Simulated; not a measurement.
All-electron atom: Bh II in [Hg] 5f14 6p5 6d5 7s2 (not the ground configuration).

Calculated with a radial shooting solver on a logarithmic mesh with Libxc functionals: scalar-relativistic Kohn-Sham, PBEsol, spin-polarised, spherical densities, finite nucleus; open shells are filled with parallel spins first (spin-orbit coupling, left out, can overturn this in heavy ions); Fermi nuclear charge, rms radius 5.97 fm (estimated from 0.836 A^(1/3) + 0.57 fm).

Energy parts (eV):
total: -1128425.79
kinetic: 1438961.97
electron-nucleus: -2957604.16
Hartree: 406971.31
exchange-correlation: -16754.91

Orbitals (lengths in bohr, moments of r in powers of bohr; r(max) is where P^2 peaks; r(90%) holds 90 % of the orbital's charge):
orbital  occ.  eigenvalue (eV)      <r>    r(max)  r(90%)
1s up       1        -169824.1  0.01069  0.005942  0.0202
1s down     1        -169824.0  0.01069  0.005942  0.0202
2s up       1        -33818.81  0.04484   0.03749  0.0707
2s down     1        -33818.64  0.04484   0.03749  0.0707
2p up       3        -26219.81  0.04412   0.03390  0.0725
2p down     3        -26219.64  0.04412   0.03390  0.0725
3s up       1        -8949.131   0.1165    0.1077   0.172
3s down     1        -8949.044   0.1165    0.1077   0.172
3p up       3        -6906.390   0.1247    0.1147   0.187
3p down     3        -6906.300   0.1247    0.1147   0.187
3d up       5        -5540.241   0.1146   0.09467   0.177
3d down     5        -5540.112   0.1146   0.09467   0.177
4s up       1        -2491.383   0.2490    0.2386   0.356
4s down     1        -2491.216   0.2490    0.2386   0.356
4p up       3        -1828.856   0.2758    0.2633   0.397
4p down     3        -1828.694   0.2758    0.2633   0.397
4d up       5        -1308.463   0.2847    0.2658   0.419
4d down     5        -1308.279   0.2847    0.2658   0.419
4f up       7        -806.6499   0.2720    0.2250   0.415
4f down     7        -806.4759   0.2720    0.2250   0.415
5s up       1        -620.0563   0.4965    0.4789   0.698
5s down     1        -619.6798   0.4965    0.4789   0.698
5p up       3        -402.5857   0.5696    0.5430   0.807
5p down     3        -402.2495   0.5695    0.5430   0.807
5d up       5        -217.7416   0.6492    0.6002   0.938
5d down     5        -217.3552   0.6485    0.6003   0.937
5f up       7         -48.5207   0.8303    0.6863    1.28
5f down     7         -47.5738   0.8214    0.6851    1.26
6s up       1        -110.0702    1.052    0.9753    1.49
6s down     1        -108.1734    1.044    0.9712    1.47
6p up       3         -56.1629    1.321     1.187    1.89
6p down     2         -53.0893    1.310     1.177    1.88
6d up       5         -15.2269    1.966     1.608    2.96
6d down     0         -11.8007    2.052     1.607    3.16
7s up       1         -16.3085    2.601     2.304    3.74
7s down     1         -13.8098    2.734     2.374    3.97

The highest occupied level is 7s down at -13.810 eV. The spin density at the nucleus is -15.6 e/bohr^3 (1s -7.2, 2s -5.5, 3s 5.3, 4s 4.9, 5s 4.2, 6s -181.2, 7s 163.9). Spin moment in Bohr magnetons: 6. Summed over all electrons, <r^2> = 72.30 bohr^2, which gives a Langevin (diamagnetic) susceptibility term of -57.3 x 10^-6 cm^3/mol. The density falls to 0.001 e/bohr^3 at r = 4.33 bohr. The electron density at the nucleus is 2.563e+07 e/bohr^3 (large components only).

The run behind this took 0.29 s (wall time) on one thread (processor not recorded).
